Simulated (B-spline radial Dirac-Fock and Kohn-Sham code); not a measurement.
## Auger decay of the 4p3/2 hole in Fm⁵⁺

System: Fm⁵⁺, 1s2 2s2 2p6 3s2 3p6 3d10 4s2 4p6 4d10 4f14 5s2 5p6 5d10 5f9 6s2 6p6.

The computed values come from a radial finite-basis atomic code: one-electron (LDA, Dirac) transition rates at Dirac-Fock energies. Kinetic energies are configuration averages from the vacuum level; the two-hole energies are estimated from single-hole states.

```tsv
transition	kinetic energy (eV)	width (meV)	share (%)
N3-N4O4	58.12	215	2.7
N3-N4O5	72.55	313	3.9
N3-N5O4	124.1	1330	16.4
N3-N5O5	139.6	1580	19.5
N3-N4P3	211.7	78.2	1.0
N3-N6O1	227.5	116	1.4
N3-N5P1	227.6	270	3.3
N3-N7O1	245.5	274	3.4
N3-N5P2	258.0	258	3.2
N3-N5P3	278.3	232	2.9
N3-N5O6	280.1	153	1.9
N3-N5O7	282.5	191	2.4
N3-N7O2	330.1	197	2.4
N3-N6O3	410.6	553	6.8
N3-N7O3	428.7	670	8.3
N3-N6O5	552.8	81.5	1.0
N3-N7O5	571.0	114	1.4
N3-N6P3	692.0	64.1	0.8
N3-N7P3	709.9	78.3	1.0
N3-N7O7	714.2	63.5	0.8
N3-O3O3	729.2	78.2	1.0
N3-O3O4	855.7	98.6	1.2
N3-O3O5	871.9	131	1.6
N3-O3O7	1012.4	70.2	0.9
```

Coster-Kronig rates are the weakest part of this model and often come out 1.5 to 2.5 times too large. The listed channels hold 89 % of the non-radiative rate. Summed by principal shells, of 8.11 eV in all: NNO 75.6 %, NNP 14.3 %, NOO 7.9 %, NOP 1.4 %, NNN 0.8 %.
